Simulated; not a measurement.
Reaction (ligand exchange at the Si–C bond): `C[CH]([SiH3])[AlH][AlH2]` + `[SiH3]C[SeH]` → `[SiH3]C[Se][SiH3]` + `C[CH2][AlH][AlH2]`

Computed with an electronic-structure code on PBE0-D4/def2-TZVP structures; ΔE is electronic, products minus reactants. CCSD(T)/CBS adds triple-zeta CCSD(T) − MP2 to the extrapolated MP2 energy (def2 sets, frozen cores). Functionals use def2-TZVPP. For Se outer-core shells are correlated without core-valence functions, which leaves a few kJ/mol of doubt a bond. Scalar relativity is left out up to krypton. One conformer a species, not always the lowest.

| level | ΔE (kJ/mol) |
| --- | --- |
| PBE0-D4 | -52.2 |
| SCS-MP2/def2-QZVPP | -51.2 |

Task: What does CCSD(T)/CBS give? (Best estimate.)

Result: Computed: -51.1 kJ/mol. The listed levels differ from it by -1.1, -0.1 kJ/mol.

Largest T1 diagnostic among the species: 0.011.

In def2-TZVPP, CCSD(T) changes the Hartree–Fock value by +10.3 kJ/mol (the triples alone add +1.1 kJ/mol) and MP2 changes it by +8.1 kJ/mol.

CCSD(T)/CBS has its own doubt, a few kJ/mol and more with outer-core shells, so smaller differences from it don't rank the levels.

Wall times of runs on species here (9 to 15 atoms): PBE0-D4/def2-TZVPP single point (4 runs), 3.9 to 5.5 s each; CCSD(T)/def2-TZVPP single point (4 runs), 1.7 to 16 min each. They ran on 2 to 4 threads of various AMD EPYC and Arm Neoverse processors. The hosts were shared, so the times are rough. The program was a development build.
